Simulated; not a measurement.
Consider the silylene formation by 1,1-elimination: `O[SiH2]C#[C][GeH3]` → `OC#[C][GeH3]` + `[SiH2]`.

Program: an electronic-structure code. Geometries: PBE0-D4/def2-TZVP. ΔE: electronic, gas phase. CBS: MP2 limit from def2 TZ/QZ plus the TZ coupled-cluster correction, frozen cores. This one scheme is used for every species. Functionals use def2-TZVPP. B3LYP here is the variant with VWN-RPA as its local correlation; programs differ in this. HSE06 is defined as in plane-wave codes. For Ge outer-core shells are correlated without core-valence functions, which leaves a few kJ/mol of doubt a bond. Scalar relativity is left out up to krypton. Each species was taken in one conformer, which may not be the lowest.

```
             level  ΔE (kJ/mol)
       LDA (SPW92)        446.7
            PBE-D4        431.8
           BLYP-D4        429.6
          B3LYP-D4        443.0
             B3LYP        431.4
             HSE06        439.5
             BHLYP        450.2
CCSD(T)/def2-TZVPP        450.9
```

Q: What does CCSD(T)/CBS give? (Estimate.)

A: The calculation gave: +462.4 kJ/mol. The listed levels differ from it by -15.7, -30.6, -32.8, -19.4, -31.0, -22.9, -12.2, -11.5 kJ/mol.

Largest T1 diagnostic among the species: 0.014.

The D4 term adds +11.6 kJ/mol with B3LYP and +6.3 kJ/mol with PBE0; it sums over pairs of atoms, weighted by their polarisabilities, and B3LYP, whose exchange is more repulsive, gets the larger term. At CCSD(T), def2-SVP lies −55.9 kJ/mol from the extrapolated value and def2-TZVPP −11.4 kJ/mol. Leaving LDA and LC-ωPBE aside and taking each functional with its dispersion term where it has one, the values, not all of them listed here, spread over 40.3 kJ/mol, from revPBE-D4 to r2SCAN0-D4. LDA lies +22.1 kJ/mol from PBE without D4.

CCSD(T)/CBS has its own doubt, a few kJ/mol and more with outer-core shells, so smaller differences from it don't rank the levels.

Wall times of runs on species here (3 to 11 atoms): revPBE-D4/def2-TZVPP single point (3 runs), 0.2 to 2.4 s each; PBE-D4/def2-TZVPP single point (3 runs), 0.3 to 2.6 s each; PBE0-D4/def2-TZVPP single point (3 runs), 0.25 to 3.2 s each; B3LYP-D4/def2-TZVPP single point (3 runs), 0.3 to 4.5 s each; PBE0-D4/def2-TZVP relaxation (3 runs), 1.3 to 30 s each; PBE0-D4/def2-TZVP vibrational analysis (3 runs), 0.9 s to 2.4 min each. They ran on 2 to 4 threads of Arm Neoverse V2 or Intel Xeon at 2.8 GHz (where recorded). Some hosts were shared with other jobs. The program was a development build.
